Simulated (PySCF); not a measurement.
Isomers of C7H6N2, one GFN2-xTB conformer each. Single-point energies are computed at PBE0/pcSseg-1 (PySCF, gas phase, no added dispersion term), electronic only.

| SMILES | GFN2-xTB relative energy (kJ/mol) |
| --- | --- |
| Cc1cccc(C#N)n1 | 148.9 |
| c1ccn2ccnc2c1 | 0.0 |
| c1ccc2[nH]ncc2c1 | 56.9 |

Question: What does PBE0/pcSseg-1 give for the same structures?

Answer: 
```
          SMILES  PBE0/pcSseg-1 E (Eh)  PBE0/pcSseg-1 (kJ/mol)  GFN2-xTB (kJ/mol)  point group
   c1ccn2ccnc2c1            -379.36432                     0.0                0.0           Cs
c1ccc2[nH]ncc2c1            -379.36008                    11.1               56.9           Cs
  Cc1cccc(C#N)n1            -379.34810                    42.6              148.9           Cs
```

Both levels put the same isomer lowest; measured from each level's own lowest isomer, the values differ by up to 106.3 kJ/mol (Cc1cccc(C#N)n1: 148.9 against 42.6). As drawn, the highest has a C≡N group, which the lowest lacks.

Question: Which frontier levels, dipoles and rotational constants go with these structures?

Answer: 
```
          SMILES  HOMO (eV, PBE0/pcSseg-1)  LUMO (eV)  dipole (D)      A, B, C (MHz)
   c1ccn2ccnc2c1                     -6.21      -1.05        3.37   4066, 1755, 1226
c1ccc2[nH]ncc2c1                     -6.57      -0.88        1.71   4017, 1662, 1175
  Cc1cccc(C#N)n1                     -7.93      -1.90        5.86  3329, 1288, 934.1
```

Time and hardware: 3 timed runs behind this (PBE0/pcSseg-1 NMR shielding; inputs of 15 atoms) took 24 to 46 s of wall time each, on one thread (processor not recorded).
